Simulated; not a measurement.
Starting geometry of a relaxation: B(Me)3, multiplicity 3.

```xyz
13

B      0.0101     0.0317    -0.0133
C      1.5564    -0.1304    -0.3918
H      1.9152    -1.1458    -0.1713
H      2.1030     0.5578     0.2426
H      1.7515     0.0899    -1.4079
C     -0.5219    -0.6894     1.2750
H     -1.1803    -1.5028     1.0523
H     -1.1962     0.0328     1.9051
H      0.2202    -1.0498     2.0357
C     -1.0073     0.7913    -0.9305
H     -1.9841     0.9775    -0.5024
H     -1.1050     0.2615    -1.8861
H     -0.5616     1.7757    -1.2075
```
Charge 0, spin multiplicity 3.

Task: Where does a relaxation with PBE0/def2-TZVP, unrestricted as run take it?

Result: After 16 energy evaluations the energy has fallen by 34.3 kcal/mol and the intended bonds are there, in a shape that is pyramidal, angles summing to 329°. The end point (Cs): minimum.

Final distances B1–C2 1.695 Å, B1–C6 1.694 Å, B1–C10 1.568 Å; angles at B1 91, 119, 119°.

At this level the state lies 102.5 kcal/mol above the end found at multiplicity 1. At the end point <S²> = 2.01. Bonds are judged by distance (1.2 times the sum of covalent radii, 1.32 for bridging hydrogen, 1.5 where pieces are held stiffly; atoms across a flat four-ring of two O, N, S or halogen bridges, and doubly bridged s-block atoms, are not joined).
